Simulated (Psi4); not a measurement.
C₇H₇, charge +1, singlet, geometry from GFN2-xTB (a state made from the parent by changing its charge). Base run: HF/6-31G (Psi4).

Geometry (Å):
```xyz
14

C      2.4572     0.0725     0.2991
C      0.9965    -0.0211     0.1143
C      0.1675    -1.0404    -0.0535
C     -1.1102    -1.3333    -0.2256
C     -1.8806    -0.1514    -0.2341
C     -1.2328     1.0598    -0.0726
C      0.1304     1.1232     0.0926
H      2.7377    -0.3885     1.2471
H      2.9683    -0.4686    -0.4969
H      2.7923     1.1053     0.2996
H     -1.5563    -2.3056    -0.3464
H     -2.9479    -0.2409    -0.3671
H     -1.8077     1.9760    -0.0766
H      0.6451     2.0667     0.2191
```
Charge +1, spin multiplicity 1.
All else is at Psi4's defaults (density fitting, Cartesian functions).

The base run was repeated with changes; each row names its change, and settings that it needs were set with it.

```tsv
change	basis functions	E (Eh)
base	77	-268.70108
basis = cc-pVDZ-DK; relativity = none (with scf_type pk)	133	-268.81422
basis = cc-pVDZ-DK; relativity = spin-free X2C (with scf_type pk)	133	-268.92297
```

Total energies compare only within one method and basis.

Basis sets contracted for a relativistic Hamiltonian are a mismatch without it, so the rows without relativity aren't non-relativistic limits. No row has spin-orbit coupling; sets with core potentials leave out the core electrons.
